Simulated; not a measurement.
Exchange energies: the exact (Fock) value of the Kohn-Sham orbitals and density-functional approximations, as 100 (|E| - |E exact|)/|E exact|, negative where the magnitude is too small. Species: Rn [Rn]; Rb [Kr] 5s1. Calculated with a radial shooting solver on a logarithmic mesh with Libxc functionals: non-relativistic Kohn-Sham, exchange-only PBE, spin-polarised, spherical densities, point nucleus. Every spin shell is full or empty, so the densities are truly spherical. Functionals are evaluated on that one density, not self-consistently.

functional             Rn        Rb
exact (hartree)  -387.297  -97.7680
LDA                 -3.72     -5.47
PBE                 -0.38     -0.41
PW91                0.00     +0.02
PW86                -0.45     +0.02
AM05                -3.54     -5.04
G96                 +0.43     +0.33
EV93                -0.58     -0.05
APBE                +0.19     +0.42
TPSS                -0.48     -0.12
SCAN                +0.02     +0.25
r2SCAN              -0.22     -0.02
MS2                 -0.70     -0.44
TASK                -1.79     -2.42
MVS                 +0.04     +0.04

Cost: of two timed runs behind this, the shorter took 0.27 s of wall time and the longer 0.41 s, on one thread (processor not recorded).
